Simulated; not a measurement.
Computed with an electronic-structure code on PBE0-D4/def2-TZVP structures; ΔE is electronic, products minus reactants. CBS: MP2 limit from def2 TZ/QZ plus the TZ coupled-cluster correction, frozen cores. This one scheme is used for every species. DFT in def2-TZVPP. HSE06 is defined as in plane-wave codes. Each species was taken in one conformer, which may not be the lowest.

`[SiH3]CBC=S` + H₂O → `OBC[SiH3]` + `C=S`  (formal hydrolysis of a B–C bond)

```
             level  ΔE (kJ/mol)  difference from CCSD(T)/CBS
            B97M-V       -115.8                         -2.4
        r2SCANh-D4       -111.9                          1.5
          HSE06-D4       -108.6                          4.8
            B2PLYP       -124.0                        -10.6
          PBE-QIDH       -115.8                         -2.4
            r2SCAN       -112.3                          1.1
           r2SCANh       -114.1                         -0.7
         CAM-B3LYP       -133.1                        -19.7
     HF/def2-TZVPP       -144.7                        -31.3
   CCSD/def2-TZVPP       -124.9                        -11.5
CCSD(T)/def2-TZVPP       -119.7                         -6.3
     HF/def2-QZVPP       -144.5                        -31.1
    MP2/def2-QZVPP       -111.2                          2.2
SCS-MP2/def2-QZVPP       -119.6                         -6.2
     MP2/CBS(def2)       -108.5                          4.9
    CCSD/CBS(def2)       -118.6                         -5.2
       CCSD(T)/CBS       -113.4                            0
```

Largest T1 diagnostic among the species: 0.017.

From PBE to PBE0 (25 % exact exchange), in def2-TZVPP and without D4, ΔE moves by −5.1 kJ/mol. At CCSD(T), def2-SVP lies −30.8 kJ/mol from the extrapolated value and def2-TZVPP −6.4 kJ/mol.

CCSD(T)/CBS has its own doubt, a few kJ/mol and more with outer-core shells, so smaller differences from it don't rank the levels.

Wall times of runs on species here (3 to 12 atoms): PBE0-D4/def2-TZVPP single point (4 runs), 0.2 to 3.9 s each; r2SCANh-D4/def2-TZVPP single point (4 runs), 0.4 to 5.5 s each; B97M-V/def2-TZVPP single point (4 runs), 0.55 to 11 s each; PBE0-D4/def2-TZVP relaxation (4 runs), 0.8 s to 2.3 min each; MP2/def2-QZVPP single point (2 runs), 22 to 28 s each; PBE0-D4/def2-TZVP vibrational analysis (4 runs), 0.8 s to 3.4 min each. They ran on 2 to 4 threads of various Arm Neoverse and Intel Xeon processors (where recorded). Some hosts were shared, so the times are rough. The program was a development build.
